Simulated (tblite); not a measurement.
Compound: C₆H₈F₂O.
Numbering: `[F:1][CH:2]([F:3])[C@:4]12[CH2:5][O:6][C@H:7]([CH2:8]1)[CH2:9]2` (hydrogens: H10 on C2; H11, H12 on C5; H13 on C7; H14, H15 on C8; H16, H17 on C9)

Computed with GFN2-xTB (tblite), gas phase: L-BFGS steps from a force-field or distance-geometry start until the largest atomic force falls under 0.01 eV/Å.

Step 9: E = -828.2166 eV
```
atom  x, y, z in Å  |  force x, y, z in eV/Å
F1      1.8905   -1.0315   -1.5463    0.026   0.033   0.082
C2      1.7458   -0.5604   -0.2793    0.056  -0.031   0.005
F3      2.6863    0.4072   -0.1256   -0.115  -0.049  -0.001
C4      0.3468   -0.0447   -0.0656    0.008  -0.118   0.023
C5     -0.1588    1.1481   -0.8837   -0.012   0.031  -0.037
O6     -1.4867    1.2580   -0.3761   -0.117  -0.059   0.040
C7     -1.5453    0.1689    0.5256    0.061  -0.025   0.150
C8     -0.2295    0.2871    1.3265   -0.023   0.019   0.029
C9     -0.8663   -0.9863   -0.2302    0.079  -0.058  -0.037
H10     1.9898   -1.3830    0.4174    0.054   0.057  -0.085
H11     0.3843    2.0774   -0.7241    0.122   0.087   0.144
H12    -0.1916    0.9415   -1.9537    0.061  -0.061  -0.143
H13    -2.5254    0.1021    0.9789   -0.053  -0.010   0.039
H14    -0.0849   -0.5128    2.0485   -0.023   0.043  -0.034
H15     0.0074    1.2484    1.7747    0.005   0.063  -0.125
H16    -1.1938   -1.2052   -1.2406   -0.078   0.073  -0.085
H17    -0.7755   -1.9027    0.3439   -0.050   0.005   0.036
```

Step 10: E = -828.2212 eV
```
atom  x, y, z in Å  |  force x, y, z in eV/Å
F1      1.8937   -1.0297   -1.5460    0.042  -0.002   0.025
C2      1.7502   -0.5632   -0.2793   -0.053   0.001   0.014
F3      2.6829    0.4088   -0.1257   -0.053  -0.002   0.014
C4      0.3487   -0.0525   -0.0643   -0.030   0.016  -0.010
C5     -0.1574    1.1447   -0.8820   -0.020   0.053  -0.031
O6     -1.4875    1.2536   -0.3774   -0.051  -0.084   0.045
C7     -1.5425    0.1676    0.5279   -0.014  -0.048   0.083
C8     -0.2285    0.2862    1.3266    0.014   0.033  -0.002
C9     -0.8658   -0.9894   -0.2298    0.008  -0.032  -0.030
H10     1.9962   -1.3835    0.4160    0.075   0.009  -0.054
H11     0.3781    2.0787   -0.7144    0.140   0.026   0.115
H12    -0.1907    0.9433   -1.9538    0.084  -0.055  -0.110
H13    -2.5257    0.1076    0.9746   -0.053  -0.044   0.081
H14    -0.0827   -0.5083    2.0530   -0.025   0.031  -0.014
H15     0.0065    1.2526    1.7628    0.025   0.067  -0.081
H16    -1.2010   -1.1971   -1.2404   -0.049   0.038  -0.074
H17    -0.7815   -1.9074    0.3421   -0.040  -0.005   0.027
```

**Question.** Estimate the geometry and energy of step 11. (The exact step hangs on the optimiser's Hessian estimate; all steps are aligned on step 10, rigid shifts and turns removed.)

**Answer.** E = -828.2243 eV, largest force 0.144 eV/Å
```
atom  x, y, z in Å  |  force x, y, z in eV/Å
F1      1.8966   -1.0287   -1.5454    0.043  -0.024  -0.021
C2      1.7521   -0.5649   -0.2791   -0.103   0.020   0.011
F3      2.6798    0.4097   -0.1254   -0.008   0.041   0.025
C4      0.3493   -0.0570   -0.0636   -0.051   0.090  -0.037
C5     -0.1569    1.1437   -0.8816   -0.019   0.041  -0.013
O6     -1.4889    1.2494   -0.3774    0.008  -0.071   0.020
C7     -1.5411    0.1657    0.5310   -0.061  -0.054   0.008
C8     -0.2277    0.2863    1.3267    0.030   0.033  -0.030
C9     -0.8656   -0.9919   -0.2301   -0.055  -0.002  -0.011
H10     2.0018   -1.3838    0.4141    0.076  -0.027  -0.020
H11     0.3768    2.0799   -0.7061    0.113  -0.044   0.077
H12    -0.1885    0.9434   -1.9556    0.089  -0.027  -0.039
H13    -2.5270    0.1103    0.9735   -0.029  -0.066   0.100
H14    -0.0817   -0.5047    2.0558   -0.016   0.022   0.007
H15     0.0065    1.2566    1.7537    0.033   0.062  -0.050
H16    -1.2065   -1.1913   -1.2416   -0.022   0.017  -0.037
H17    -0.7861   -1.9106    0.3413   -0.028  -0.010   0.009
```

The energy changes by -0.0031 eV. The first-order estimate −F·Δx gives -0.0043 eV and the mean of the old and new forces, exact on a quadratic surface, -0.0031 eV. The step makes an angle of 57° with the force vector and moves no atom by more than 0.010 Å.

What follows is the cost of the whole relaxation. Hardware: Arm Neoverse N1, one thread, no GPU, on a shared host. Cost: 0.57 s of wall time.
